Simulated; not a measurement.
The gradient vanishes at this geometry of [SiH2F3]−.

```xyz
6

Si    -0.0214    -0.0659     0.0000
F      1.9562    -0.1288     0.0000
F      0.4948     1.5227     0.0000
F     -1.6583     1.0457     0.0000
H     -1.3881    -0.8611     0.0000
H      0.6169    -1.5126     0.0000
```
Charge -1, spin multiplicity 1.

Is this stationary point a minimum or a saddle point for PBE-D3(BJ)/def2-TZVPD, restricted? Give the evidence from the Hessian.

Saddle of order 3, 1473i, 321i, 312i cm⁻¹. Modes (cm⁻¹): 1473i, 321i, 312i, 135, 414, 536 (the lowest ones). The lowest imaginary mode moves mainly H6, H5. Stepping along it and relaxing lowers the energy by 134.2 kcal/mol: the bonds are kept, in a shape that is trigonal bipyramidal, trans F/F (that point against this one: F–Si 1.66/1.74 against 1.67/1.98 Å; H–Si 1.51 against 1.58 Å; sorted bond angles differing by up to 49°), and the point group is then C2v (minimum). The finite-difference Hessian keeps the D3 coordination weights fixed.
